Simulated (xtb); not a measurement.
HO₃S, charge -1, singlet, from a rough starting geometry (a state made from the parent by changing its charge).

Input for xtb:
```
$ xtb mol.xyz --gfn 2 --chrg -1 --opt vtight --json

# file mol.xyz
5

O     -0.62772308     1.26632466     0.04795468
S     -0.53553722    -0.11008778    -0.46959803
O     -1.47309426    -1.07056354     0.26316498
O      1.16542575    -0.52557915    -0.03943199
H      1.50891278     0.41441679     0.16417797
```

Question: Predict the total energy at the end of the optimisation from GFN2-xTB run with xtb 6.7.1.

Answer: -16.1954 Eh

Question: Give the HOMO-LUMO gap at the level GFN2-xTB.

Answer: 5.43 eV
